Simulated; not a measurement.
Computed with an electronic-structure code on PBE0-D4/def2-TZVP structures; ΔE is electronic, products minus reactants. CCSD(T)/CBS is the MP2 limit (def2-TZVPP, def2-QZVPP) plus CCSD(T) − MP2 in def2-TZVPP, frozen cores. DFT in def2-TZVPP. B3LYP here is the variant with VWN-RPA as its local correlation; programs differ in this. Elements past krypton have def2 core potentials. For Sb outer-core shells are correlated without core-valence functions, which leaves a few kJ/mol of doubt a bond. Each species was taken in one conformer, which may not be the lowest.

`C[SiH](O)[SbH2]` → `C[O][SbH][SiH3]`  (isomerisation)

`C[SiH](O)[SbH2]`:

Z-matrix (Å, degrees):
```
C
Si 1 1.866
H 1 1.093 2 110.1
H 1 1.094 2 111.0 3 119.5
H 1 1.092 2 110.9 3 -119.7
O 2 1.656 1 111.9 3 179.1
Sb 2 2.571 1 114.0 3 61.3
H 2 1.495 1 108.4 3 -59.2
H 6 0.959 2 117.6 1 61.1
H 7 1.710 2 91.0 1 36.3
H 7 1.711 2 89.7 1 -54.8
```

`C[O][SbH][SiH3]`:

```xyz
11

C    -0.528   -2.096    0.723
O    -0.223   -0.725    0.716
Sb    1.203   -0.126   -0.522
Si    0.393    2.314   -0.319
H    -1.013   -2.415   -0.211
H     0.357   -2.728    0.880
H    -1.224   -2.281    1.546
H     0.273   -0.313   -1.963
H    -1.083    2.391   -0.460
H     0.802    2.863    1.000
H     1.044    3.117   -1.391
```

| level | ΔE (kJ/mol) | difference from CCSD(T)/CBS |
| --- | --- | --- |
| PBE-D4 | 183.5 | -12.1 |
| r2SCAN-D4 | 195.2 | -0.4 |
| PBE0-D4 | 195.5 | -0.1 |
| B3LYP-D4 | 185.6 | -10.0 |
| ωB97X-V | 188.9 | -6.7 |
| ωB97M-V | 198.8 | 3.2 |
| B2PLYP | 190.7 | -4.9 |
| r2SCAN | 194.8 | -0.8 |
| B3LYP | 183.5 | -12.1 |
| SCS-MP2/def2-TZVPP | 194.8 | -0.8 |
| CCSD/def2-TZVPP | 198.7 | 3.1 |
| CCSD(T)/def2-TZVPP | 196.9 | 1.3 |
| HF/def2-QZVPP | 189.9 | -5.7 |
| SCS-MP2/def2-QZVPP | 194.0 | -1.6 |
| HF/CBS(def2) | 189.6 | -6.0 |
| MP2/CBS(def2) | 205.2 | 9.6 |
| CCSD(T)/CBS | 195.6 | 0 |

Largest T1 diagnostic among the species: 0.014.

From PBE to PBE0 (25 % exact exchange), in def2-TZVPP and without D4, ΔE moves by +12.1 kJ/mol. In def2-TZVPP, CCSD(T) changes the Hartree–Fock value by +4.6 kJ/mol (the triples alone add −1.9 kJ/mol) and MP2 changes it by +14.2 kJ/mol.

CCSD(T)/CBS has its own doubt, a few kJ/mol and more with outer-core shells, so smaller differences from it don't rank the levels.

Wall times of runs on species here (11 atoms): PBE-D4/def2-TZVPP single point (2 runs), 2.9 s each; B3LYP-D4/def2-TZVPP single point (2 runs), 5.5 s each; wB97X-V/def2-TZVPP single point (2 runs), 9 to 9.5 s each; wB97M-V/def2-TZVPP single point (2 runs), 13 to 14 s each; PBE0-D4/def2-TZVP relaxation (2 runs), 49 to 68 s each; CCSD(T)/def2-TZVPP single point (2 runs), 4.1 to 4.2 min each. They ran on 4 threads of Arm Neoverse V1. The hosts were shared, so the times are rough. The program was a development build.
